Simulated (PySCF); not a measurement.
Results of a calculation; reference values are marked as such.
**Ge3BH9(+)**

The system: Ge3BH9(+), a small molecule; charge +1, doublet. The structure, one conformer, was relaxed in the gas phase by PBE0-D3(BJ)/def2-SVP. No frequency run checks that it is a minimum.

SMILES: [GeH3][B]([GeH3])[GeH3] (charge +1)

Coordinates in Å:
```
B1     -0.173    0.086    0.128
Ge2     1.494   -1.137    0.749
Ge3    -1.778    0.830    1.170
Ge4     0.383    0.258   -1.954
H5      2.195   -0.076    1.612
H6      0.689   -2.191    1.526
H7      2.351   -1.700   -0.381
H8     -1.755    0.333    2.619
H9     -1.648    2.358    1.078
H10    -3.022    0.341    0.413
H11    -0.397    1.543   -2.284
H12     1.892    0.373   -2.152
H13    -0.221   -1.035   -2.516
```

EPR values by unrestricted B3LYP, IGLO-III on B, def2-TZVP-core on Ge, pcH-1 on H (-core: s and p functions uncontracted, three tight s functions added).

Task: Predict g and the largest hyperfine couplings. Where does the spin sit?

Result: g = 2.0045, 2.0078, 2.0315. The spin sits on B1 (48 %, bonded to 3 Ge) by Mulliken populations.
```json
{"atom": "H11", "isotope": "1H", "isotropic (MHz)": "161.9", "dipolar, principal values (MHz)": "-4.4, 1.0, 3.4"}
{"atom": "H6", "isotope": "1H", "isotropic (MHz)": "112.1", "dipolar, principal values (MHz)": "-4.7, 1.5, 3.2"}
{"atom": "B1", "isotope": "11B", "isotropic (MHz)": "15.5", "dipolar, principal values (MHz)": "-34.1, -32.1, 66.2"}
{"atom": "H5", "isotope": "1H", "isotropic (MHz)": "58.4", "dipolar, principal values (MHz)": "-4.7, 1.3, 3.4"}
{"atom": "H8", "isotope": "1H", "isotropic (MHz)": "56.7", "dipolar, principal values (MHz)": "-1.6, -1.3, 2.9"}
{"atom": "Ge2", "isotope": "73Ge", "isotropic (MHz)": "-3.9", "dipolar, principal values (MHz)": "-26.2, 12.3, 13.9"}
```

Task: How do the isotropic couplings move with BHandHLYP?

Result: H11 161.9 to 159.1 MHz, H6 112.1 to 112.2 MHz, B1 15.5 to 4.2 MHz, H5 58.4 to 60.1 MHz.

Hyperfine couplings lack scalar relativity, which matters from Cu on.

The 2 runs behind this took 23 min in all, one thread each of Arm Neoverse V1 on a shared host, launched as `OMP_NUM_THREADS=1 python cluster_run.py task.json out`.
